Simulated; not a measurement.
`NC#C[SiH2][SiH3]` + `[OH][GaH][SH]` → `[SiH3][O][GaH][SH]` + `NC#C[SiH3]`  (cleavage of the Si–Si bond)

Isolated molecules relaxed with PBE0-D4/def2-TZVP; ΔE leaves out vibrations. CCSD(T)/CBS adds triple-zeta CCSD(T) − MP2 to the extrapolated MP2 energy (def2 sets, frozen cores). DFT in def2-TZVPP. For Ga outer-core shells are correlated without core-valence functions, which leaves a few kJ/mol of doubt a bond. Scalar relativity is left out up to krypton. Each species was taken in one conformer, which may not be the lowest.

CCSD(T)/CBS gives -1.04 eV.

Q: Another level gave -1.12 eV. Which?
A. r2SCAN-D4/def2-TZVPP
B. SCS-MP2/def2-TZVPP
C. MP2/def2-TZVPP
D. CCSD(T)/def2-TZVPP

A: C. MP2/def2-TZVPP -1.12, CCSD(T)/def2-TZVPP -1.06, SCS-MP2/def2-TZVPP -1.17, r2SCAN-D4 -0.96 eV.

Largest T1 diagnostic among the species: 0.014.

From BLYP to BHLYP (50 % exact exchange), in def2-TZVPP and without D4, ΔE moves by −0.20 eV. In def2-TZVPP, CCSD(T) changes the Hartree–Fock value by +0.27 eV (the triples alone add +0.03 eV) and MP2 changes it by +0.21 eV.

CCSD(T)/CBS has its own doubt, a few kJ/mol and more with outer-core shells, so smaller differences from it don't rank the levels.

Wall times of runs on species here: PBE0-D4/def2-TZVP vibrational analysis (4 runs), 51 s to 2.7 min each. They ran on 2 to 4 threads of AMD EPYC 7R13 or Arm Neoverse V1 (where recorded), plus one NVIDIA H100 GPU for one of the runs. Some shared hosts and GPUs; development build.
